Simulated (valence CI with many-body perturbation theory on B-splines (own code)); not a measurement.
## Fr LXXIII: magnetic and hyperfine properties of the levels

Calculated by valence CI with perturbative core correlation (CI+MBPT): five valence electrons over a frozen Dirac-Fock core [Ne], a basis of 11 s, 11 p, 10 d, 8 f, 5 g, 2 h functions for each j, with the one-electron correlation potential Σ1 (screened to all orders), the two-electron term Σ2, the three-electron term Σ3, Breit, model QED; selected single and double excitations, second order for the rest, scaled by the run's own slope (own B-spline code, finite nucleus).

No measured spectrum was set against this ion. As an estimate, large intervals hold to a few tenths of a per cent, small ones and those within an open d or f shell to about a per cent. Among the levels kept, up to 3300 cm⁻¹ of a level comes from second order outside the variational space, and about a tenth of that is noise between levels of different J, which matters for small intervals.

A/g_I is the dipole constant over the nuclear g factor μ/I (μ in nuclear magnetons, uniformly magnetised nucleus), B/Q the quadrupole constant per barn. Both hold the static response of the core; the bare values leave it out. Large factors of s and p1/2 electrons are usually good to 5 to 10 %; those of open d and f shells near neutrality can be off by tens of per cent, and small factors of p3/2, d and f electrons come from cancelling terms and can be off by a factor of two or in sign, in half-filled shells by more. B is blank for J = 1/2, where it vanishes, and for nearly pure S terms. Energies count from the lowest level.

Levels are named by their leading jj configuration (3d3/2^4 stands for four electrons in 3d with j = 3/2), which in mixed levels can hold well under half, so a name can repeat and another be missing. Letters in brackets count levels of one name in rising energy.

| Level | E (Ry) | g | A/g_I (MHz) | A/g_I bare | B/Q (MHz/b) | B/Q bare |
| --- | --- | --- | --- | --- | --- | --- |
| (3s^2 3p1/2^2 3p3/2) J=3/2 | 0.00 | 1.325 | 372000 | 371000 | 767000 | 758000 |
| (3s^2 3p1/2^2 3d3/2) J=3/2 | 20.82 | 0.775 | 202000 | 208000 | 136000 | 140000 |
| (3s^2 3p1/2^2 3d5/2) J=5/2 | 34.72 | 1.185 | 78900 | 83500 | 125000 | 129000 |
| (3s^2 3p1/2 3p3/2^2) J=3/2 | 56.24 | 1.449 | -440000 | -428000 | 35200 | 34700 |
| (3s^2 3p1/2 3p3/2^2) J=5/2 | 57.26 | 1.179 | 1200000 | 1180000 | -1040 | -1020 |
| (3s^2 3p1/2 3p3/2^2) J=1/2 | 58.67 | 0.638 | 4470000 | 4400000 |  |  |
| (3s 3p1/2^2 3p3/2^2) J=5/2 | 73.02 | 1.443 | 2730000 | 2680000 | 103000 | 102000 |
| (3s 3p1/2^2 3p3/2^2) J=3/2 | 75.41 | 1.130 | -1450000 | -1420000 | -58100 | -57100 |
| (3s 3p1/2^2 3p3/2^2) J=1/2 | 75.83 | 1.937 | 1.11e+07 | 1.09e+07 |  |  |
| (3s^2 3p1/2 3p3/2 3d3/2) J=5/2 [a] | 76.75 | 0.955 | 892000 | 883000 | -62200 | -59200 |
| (3s^2 3p1/2 3p3/2 3d3/2) J=1/2 [a] | 77.10 | 0.263 | 1630000 | 1620000 |  |  |
| (3s^2 3p1/2 3p3/2 3d3/2) J=3/2 [a] | 77.20 | 0.904 | 897000 | 889000 | -435000 | -430000 |
| (3s^2 3p1/2 3p3/2 3d3/2) J=7/2 | 77.83 | 1.003 | 884000 | 876000 | 880000 | 875000 |
| (3s^2 3p1/2 3p3/2 3d3/2) J=5/2 [b] | 80.63 | 1.137 | 28300 | 34700 | 810000 | 803000 |
| (3s^2 3p1/2 3p3/2 3d3/2) J=1/2 [b] | 81.75 | 1.656 | 3360000 | 3300000 |  |  |
| (3s^2 3p1/2 3p3/2 3d3/2) J=3/2 [b] | 81.98 | 1.199 | -444000 | -428000 | 35800 | 33600 |
| (3s^2 3p1/2 3p3/2 3d5/2) J=7/2 [a] | 89.41 | 1.296 | -284000 | -274000 | 840000 | 835000 |
| (3s^2 3p1/2 3p3/2 3d5/2) J=9/2 | 90.54 | 1.170 | 665000 | 659000 | 882000 | 877000 |
| (3s^2 3p1/2 3p3/2 3d5/2) J=3/2 [a] | 90.65 | 1.313 | -763000 | -743000 | -294000 | -290000 |
| (3s^2 3p1/2 3p3/2 3d5/2) J=5/2 [a] | 90.95 | 1.101 | 878000 | 869000 | -553000 | -545000 |
| (3s^2 3p1/2 3p3/2 3d5/2) J=5/2 [b] | 92.51 | 1.284 | -286000 | -276000 | -6150 | -4270 |
| (3s^2 3p1/2 3p3/2 3d5/2) J=7/2 [b] | 92.78 | 1.126 | 778000 | 770000 | -49600 | -46200 |
| (3s 3p1/2^2 3p3/2 3d3/2) J=5/2 [a] | 93.52 | 1.236 | 2200000 | 2160000 | 240000 | 236000 |
| (3s^2 3p1/2 3p3/2 3d5/2) J=3/2 [b] | 93.58 | 0.931 | 1380000 | 1360000 | 72900 | 73200 |
| (3s 3p1/2^2 3p3/2 3d3/2) J=3/2 [a] | 93.69 | 1.219 | 940000 | 930000 | 25100 | 22300 |
| (3s^2 3p1/2 3p3/2 3d5/2) J=1/2 | 93.87 | 1.218 | -1450000 | -1420000 |  |  |
| (3s 3p1/2^2 3p3/2 3d3/2) J=1/2 [a] | 93.94 | 2.284 | 6580000 | 6470000 |  |  |
| (3s 3p1/2^2 3p3/2 3d3/2) J=7/2 | 94.54 | 1.212 | 2050000 | 2020000 | 866000 | 860000 |
| (3s 3p1/2^2 3p3/2 3d3/2) J=3/2 [b] | 96.07 | 1.006 | 1250000 | 1240000 | -379000 | -375000 |
| (3s 3p1/2^2 3p3/2 3d3/2) J=5/2 [b] | 96.77 | 0.842 | -311000 | -297000 | 368000 | 367000 |
| (3s 3p1/2^2 3p3/2 3d3/2) J=1/2 [b] | 97.35 | 0.545 | 2310000 | 2270000 |  |  |
| (3s^2 3p1/2 3d3/2^2) J=5/2 | 99.15 | 0.818 | 427000 | 428000 | 226000 | 225000 |
| (3s^2 3p1/2 3d3/2^2) J=1/2 | 102.94 | 0.632 | 4410000 | 4340000 |  |  |
| (3s^2 3p1/2 3d3/2^2) J=3/2 | 103.34 | 0.799 | -665000 | -644000 | -59800 | -58800 |
| (3s 3p1/2^2 3p3/2 3d5/2) J=9/2 | 106.13 | 1.327 | 1590000 | 1570000 | 878000 | 873000 |
| (3s 3p1/2^2 3p3/2 3d5/2) J=5/2 [a] | 107.72 | 1.357 | 2400000 | 2360000 | -420000 | -415000 |
| (3s 3p1/2^2 3p3/2 3d5/2) J=7/2 [a] | 108.33 | 1.264 | 1050000 | 1040000 | 384000 | 382000 |
| (3s 3p1/2^2 3p3/2 3d5/2) J=3/2 [a] | 108.69 | 1.112 | -1450000 | -1420000 | -423000 | -419000 |
| (3s 3p1/2^2 3p3/2 3d5/2) J=7/2 [b] | 109.74 | 1.172 | -260000 | -247000 | 392000 | 392000 |
| (3s 3p1/2^2 3p3/2 3d5/2) J=1/2 | 110.74 | 0.725 | -4280000 | -4190000 |  |  |

The calculation behind this took 2.7 min of wall time on one thread of Arm Neoverse V1. The host was shared, so the time is rough.
